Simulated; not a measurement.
Task: Species: Bk. Configuration: [Hg] 5f9 6p4 7s2 6f2 (not the ground configuration). All-electron calculation, Dirac Kohn-Sham, PBE, spin-unpolarised, spherical densities, finite nucleus; open shells fill j = l - 1/2 first; Fermi nuclear charge, rms radius 5.82 fm (estimated from 0.836 A^(1/3) + 0.57 fm). Program: a radial shooting solver on a logarithmic mesh with Libxc functionals. Some entries of the table are withheld. Estimate them.

| orbital | occ. | eigenvalue (eV) | <r> (bohr) |
|---|---|---|---|
| 1s1/2 | 2 | -131714.6 | 0.01261 |
| 2s1/2 | 2 | -25119.39 | 0.05203 |
| 2p1/2 | 2 | -24299.90 | 0.04177 |
| 2p3/2 | 4 | -19303.71 | 0.05270 |
| 3s1/2 | 2 | (1) | 0.1358 |
| 3p1/2 | 2 | -6076.358 | 0.1271 |
| 3p3/2 | 4 | -4909.248 | 0.1467 |
| 3d3/2 | 4 | -4304.110 | 0.1260 |
| 3d5/2 | 6 | -4074.743 | 0.1317 |
| 4s1/2 | 2 | -1705.542 | 0.2937 |
| 4p1/2 | 2 | (2) | 0.2909 |
| 4p3/2 | 4 | (3) | 0.3287 |
| 4d3/2 | 4 | -936.6892 | 0.3234 |
| 4d5/2 | 6 | -880.3453 | 0.3344 |
| 4f5/2 | 6 | -511.1794 | 0.3190 |
| 4f7/2 | 8 | -495.8520 | 0.3243 |
| 5s1/2 | 2 | -397.8661 | 0.6023 |
| 5p1/2 | 2 | -326.4598 | 0.6223 |
| 5p3/2 | 4 | -248.0568 | 0.7027 |
| 5d3/2 | 4 | -143.2119 | 0.7749 |
| 5d5/2 | 6 | -131.5612 | 0.8028 |
| 6s1/2 | 2 | -69.3322 | 1.320 |
| 6p1/2 | 2 | -48.0219 | 1.461 |
| 6p3/2 | 2 | -35.0977 | 1.697 |
| 5f5/2 | 6 | -19.4608 | 1.164 |
| 5f7/2 | 3 | -17.9318 | 1.197 |
| 7s1/2 | 2 | -12.0895 | 3.185 |
| 6d3/2 | 0 | -11.8195 | 2.404 |
| 6d5/2 | 0 | -10.8525 | 2.516 |
| 7p1/2 | 0 | -7.5396 | 3.780 |
| 7p3/2 | 0 | -5.7873 | 4.360 |
| 6f5/2 | 2 | (4) | 9.964 |
| 6f7/2 | 0 | (5) | 10.04 |

Result: 
(1) 3s1/2 eigenvalue (eV): -6457.768
(2) 4p1/2 eigenvalue (eV): -1529.285
(3) 4p3/2 eigenvalue (eV): -1216.957
(4) 6f5/2 eigenvalue (eV): -0.5765
(5) 6f7/2 eigenvalue (eV): -0.5700

The run behind this took 0.32 s on one thread (processor not recorded).
